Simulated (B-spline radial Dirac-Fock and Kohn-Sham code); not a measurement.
How the settings move the core levels of Db³⁺

ΔSCF core binding energies without Breit or QED terms, calculated with a radial atomic solver. Keys: rel is the Hamiltonian (dirac, or spin-free x2c and nr, where L3 and M5 stand for the whole 2p and 3d shells), method is hf or an exchange,correlation pair (spin-unpolarised, also for the hole states), nuc the nuclear model, radius_factor scales its radius, rmax is the box in bohr, h the logarithmic mesh step, order the B-spline order, points the quadrature points per cell, c_factor scales the speed of light, and damp, ndamp, maxit and tol steer the iteration. The run stops when the commutator error falls below 10·tol·max(1, Z/10), or the numerical noise floor, and the energy has settled to about 1e-8 Ha; the virial ratio is −V/T.

Base input:

```json
{"items": [{"Z": 105, "q": 3, "cfg": [[1, 0, 2], [2, 0, 2], [2, 1, 6], [3, 0, 2], [3, 1, 6], [3, 2, 10], [4, 0, 2], [4, 1, 6], [4, 2, 10], [4, 3, 14], [5, 0, 2], [5, 1, 6], [5, 2, 10], [5, 3, 14], [6, 0, 2], [6, 1, 6], [6, 2, 2]], "A": 268, "rrms": 5.9599, "do": "settings", "holes": ["K", "L3", "M5"],
  "settings": [{"rel": "dirac", "method": "hf", "nuc": "fermi", "radius_factor": 1.0, "rmax": 45.0, "h": 0.3, "order": 8, "points": 10, "c_factor": 1.0, "maxit": 60, "damp": 0.5, "ndamp": 3, "tol": 1e-08}]}]}
```

The ground state converged in 10 iterations, with total energy -39696.53330 Ha, virial ratio 1.74838 and highest orbital energy -31.36 eV. ΔSCF binding energies: K (1s) 161945.6 eV, L3 (2p3/2) 23517.1 eV, M5 (3d5/2) 5198.4 eV.

Changes from the base run:

```csv
changed setting,Δ total energy (Ha),Δ K (eV),Δ L3 (eV),Δ M5 (eV),iterations
rel = "x2c",+189.42718,-194.34,+1961.95,+134.24,10
radius_factor = 2.0,+100.11407,-1013.47,+6.08,+1.62,10
"rel = "x2c"; method = "lda,vwn"; c_factor = 2.0",?,?,?,?,?
nuc = "gauss"; radius_factor = 2.0; damp = 0.0,+97.93201,-991.41,+5.95,+1.58,9
"method = "lda,vwn"",-1.85578,+18.61,-70.70,-37.34,10
damp = 0.0,0.00000,0.00,0.00,0.00,10
h = 0.5,+3.04924,+2.99,+4.32,+5.50,10
```

Question: What does the change rel = "x2c"; method = "lda,vwn"; c_factor = 2.0 do?

Answer: The total energy moves by +3724.84053 Ha and the binding energies by K -23764.77 eV, L3 +80.66 eV, M5 +119.91 eV; the run takes 10 iterations.
